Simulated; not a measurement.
Reaction (ligand exchange at the In–O bond): `C[CH2][In]([OH])[SH]` + NH₃ → `C[CH2][In]([NH2])[SH]` + H₂O

Program: an electronic-structure code. Geometries: PBE0-D4/def2-TZVP. ΔE: electronic, gas phase. CCSD(T)/CBS is the MP2 limit (def2-TZVPP, def2-QZVPP) plus CCSD(T) − MP2 in def2-TZVPP, frozen cores. This one scheme is used for every species. DFT in def2-TZVPP. B3LYP here is the variant with VWN-RPA as its local correlation; programs differ in this. def2 core potentials past Kr. For In outer-core shells are correlated without core-valence functions, which leaves a few kJ/mol of doubt a bond. One conformer a species, not always the lowest.

| level | ΔE (kcal/mol) | difference from CCSD(T)/CBS |
| --- | --- | --- |
| PBE-D4 | 6.5 | 1.4 |
| r2SCAN-D4 | 6.9 | 1.8 |
| PBE0-D4 | 5.4 | 0.3 |
| B3LYP-D4 | 6.4 | 1.3 |
| ωB97X-V | 6.1 | 1.0 |
| ωB97M-V | 5.8 | 0.7 |
| B2PLYP | 6.7 | 1.6 |
| PBE | 7.0 | 1.9 |
| r2SCAN | 7.0 | 1.9 |
| PBE0 | 5.9 | 0.8 |
| B3LYP | 7.2 | 2.1 |
| HF/def2-TZVPP | 6.2 | 1.1 |
| MP2/def2-TZVPP | 5.0 | -0.1 |
| SCS-MP2/def2-TZVPP | 5.6 | 0.5 |
| CCSD/def2-TZVPP | 5.1 | 0.0 |
| CCSD(T)/def2-TZVPP | 5.2 | 0.1 |
| HF/def2-QZVPP | 6.2 | 1.1 |
| MP2/def2-QZVPP | 4.9 | -0.2 |
| SCS-MP2/def2-QZVPP | 5.5 | 0.4 |
| HF/CBS(def2) | 6.2 | 1.1 |
| MP2/CBS(def2) | 4.8 | -0.3 |
| CCSD/CBS(def2) | 5.0 | -0.1 |
| CCSD(T)/CBS | 5.1 | 0 |

Largest T1 diagnostic among the species: 0.014.

From PBE to PBE0 (25 % exact exchange), in def2-TZVPP and without D4, ΔE moves by −1.1 kcal/mol. In def2-TZVPP, CCSD(T) changes the Hartree–Fock value by −1.0 kcal/mol (the triples alone add +0.1 kcal/mol) and MP2 changes it by −1.2 kcal/mol. The D4 term adds −0.8 kcal/mol with B3LYP and −0.4 kcal/mol with PBE0; it sums over pairs of atoms, weighted by their polarisabilities, and B3LYP, whose exchange is more repulsive, gets the larger term.

CCSD(T)/CBS has its own doubt, a few kJ/mol and more with outer-core shells, so smaller differences from it don't rank the levels.

Wall times of runs on species here (3 to 13 atoms): B97M-V/def2-TZVPP single point (2 runs), 0.55 to 1.2 s each on 2 threads; PBE-D4/def2-TZVPP single point (4 runs), 0.25 to 5.5 s each on 2 threads, plus one NVIDIA H100 GPU for 2 of the runs; PBE0-D4/def2-TZVP vibrational analysis (2 runs), 0.8 to 7.5 s each on 2 threads; PBE0-D4/def2-TZVP relaxation (4 runs), 0.8 to 78 s each on 2 threads, plus one NVIDIA H100 GPU for 2 of the runs. The processor was AMD EPYC 7R13 (where recorded). Some hosts and some GPUs were shared, so the times are rough. The program was a development build.
